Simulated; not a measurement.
Ionisation ladder of uranium, from U I to U XXII. Each ion is in the ground configuration listed by NIST, and IE = E(next ion) - E(this ion). Method: Dirac Kohn-Sham, exchange-only PBE, spin-unpolarised, spherical densities, finite nucleus; open shells fill j = l - 1/2 first; Fermi nuclear charge, rms radius 5.8571 fm; computed with a radial shooting solver on a logarithmic mesh with Libxc functionals.

species       configuration  E (hartree)  IE, Delta-SCF (eV)  -e(HOMO) (eV)   HOMO  <r> HOMO (bohr)  IE, NIST (eV)       kind  error (eV)
U I        [Rn] 5f3 6d1 7s2  -28059.2300               4.857          1.814  6d3/2             3.32          6.194       exp.      -1.337
U II           [Rn] 5f3 7s2  -28059.0515              12.002          9.175  7s1/2             3.77           11.6       exp.      +0.402
U III              [Rn] 5f4  -28058.6104              18.292         12.381  5f5/2             1.56           19.8       exp.      -1.508
U IV               [Rn] 5f3  -28057.9382              31.442         24.568  5f5/2             1.42             37       exp.      -5.258
U V                [Rn] 5f2  -28056.7827              46.164         38.574  5f5/2             1.33             46     theory      +0.164
U VI               [Rn] 5f1  -28055.0862              62.147         53.962  5f5/2             1.26             62  semi-emp.      +0.147
U VII                  [Rn]  -28052.8024              88.135         81.562  6p3/2             1.68             89     theory      -0.865
U VIII             [Hg] 6p5  -28049.5635              101.52         94.768  6p3/2             1.65            101     theory        +0.5
U IX               [Hg] 6p4  -28045.8328              115.24         108.32  6p3/2             1.62            116     theory        -0.8
U X                [Hg] 6p3  -28041.5978              129.28         122.21  6p3/2             1.59            129     theory        +0.4
U XI               [Hg] 6p2  -28036.8469              158.04         150.17  6p1/2             1.43            158     theory        0.0
U XII              [Hg] 6p1  -28031.0392              173.97         165.95  6p1/2             1.41            173     theory        +1.0
U XIII                 [Hg]  -28024.6457              212.81         204.15  6s1/2             1.31            210     theory        +2.8
U XIV    [Xe] 4f14 5d10 6s1  -28016.8250              230.34         221.53  6s1/2             1.29            227     theory        +3.3
U XV         [Xe] 4f14 5d10  -28008.3600              322.01         309.10  5d5/2            0.853            323     theory        -1.0
U XVI         [Xe] 4f14 5d9  -27996.5262              348.16         335.01  5d5/2            0.843            348     theory        +0.2
U XVII        [Xe] 4f14 5d8  -27983.7315              374.77         361.39  5d5/2            0.833            375     theory        -0.2
U XVIII       [Xe] 4f14 5d7  -27969.9589              401.82         388.22  5d5/2            0.823            402     theory        -0.2
U XIX         [Xe] 4f14 5d6  -27955.1923              429.30         415.49  5d5/2            0.814            431     theory        -1.7
U XX          [Xe] 4f14 5d5  -27939.4160              457.19         443.18  5d5/2            0.805            458     theory        -0.8
U XXI         [Xe] 4f14 5d4  -27922.6145              496.40         481.88  5d3/2            0.779            497     theory        -0.6
U XXII        [Xe] 4f14 5d3  -27904.3723              525.68         510.97  5d3/2            0.771            525     theory        +0.7

Reference values: NIST Atomic Spectra Database (exp. = measured, semi-emp. = semi-empirical, theory = theoretical value adopted there). Errors are taken from the NIST values before rounding. The ionisation energy per charge of the ion left behind rises most, in proportion, at U XV ([Xe] 4f14 5d10), from 16.453 to 21.468 eV. Against the entries that are not theoretical the mean signed error is -8.0 % and the largest -21.6 %. Spin polarisation and multiplet splitting are left out, so open shells lie too high by an amount that depends on their filling.

Beside tabulated values, note that spin-unpolarised runs miss the spin-polarisation part of the exchange energy of open shells.

Timing: 23 timed runs behind this took 0.15 to 0.22 s of wall time each (median 0.17 s), on one thread (processor not recorded).
